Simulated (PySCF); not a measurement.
**Magnetic susceptibility: `BrC1=C[N-]N=N1`, [C2HBrN3]-, charge -1**

Geometry:
```
atom   x (Å)   y (Å)   z (Å)
 Br1   2.452  -0.535   0.407
  C2   0.585  -0.344   0.091
  C3  -0.143   0.831  -0.016
  N4  -1.405   0.453  -0.237
  N5  -1.426  -0.869  -0.261
  N6  -0.235  -1.385  -0.064
  H7   0.176   1.855   0.053
```

Total charge -1.

Method: GIAO B3LYP/aug-pcSseg-1 magnetisability, rotational g tensor and spin-rotation constants, non-relativistic, gas phase in PySCF 2.14.0. Geometry: GFN2-xTB.

The calculation is non-relativistic, which matters for the atoms heavier than Zn. For an ion the centre-of-mass motion in the field is neglected.

(1) How diamagnetic is it, and how anisotropic?

(2) Split it along the inertial axes a, b, c into diamagnetic and paramagnetic parts about the centre of mass, with the quadrupole moment.

(3) And the rotational g tensor?

Answers

(1) Isotropic -1074 × 10⁻³⁰ J/T², or -64.7 × 10⁻⁶ cm³/mol; principal values -1563, -905, -754 × 10⁻³⁰ J/T², anisotropy 745 × 10⁻³⁰ J/T² (root of half the summed squared differences of the principal values). The susceptibility is in cgs units.

(2) 
```
axis  χ (10⁻⁶ cm³/mol)  diamagnetic (10⁻⁶ cm³/mol)  paramagnetic (10⁻⁶ cm³/mol)  summed x² of all electrons (Å²)  quadrupole Θ (D Å)
   a             -54.3                      -208.2                        153.8                            199.1              -24.17
   b             -45.6                      -889.9                        844.3                             38.4               +8.67
   c             -94.1                     -1007.4                        913.3                             10.7              +15.50
```
Anisotropies 2χaa − χbb − χcc = +31.1 and 2χbb − χaa − χcc = +57.2 × 10⁻⁶ cm³/mol. Θ is traceless in Buckingham's convention.

(3) 
| axis | rotational constant (GHz) | g | nuclear part | electronic part |
| --- | --- | --- | --- | --- |
| a | 10.3497 | -0.1961 | 0.5519 | -0.7480 |
| b | 1.3220 | -0.0425 | 0.4819 | -0.5243 |
| c | 1.1723 | -0.0131 | 0.4898 | -0.5030 |

Asymmetric top; isotopes 79Br, 12C, 1H, 14N; no vibrational averaging.

Timing: the PySCF run behind this (7 atoms in its input) took 33 s (wall time) on one thread of Arm Neoverse N1, with a peak memory of 0.76 GiB. The host was shared with other jobs.
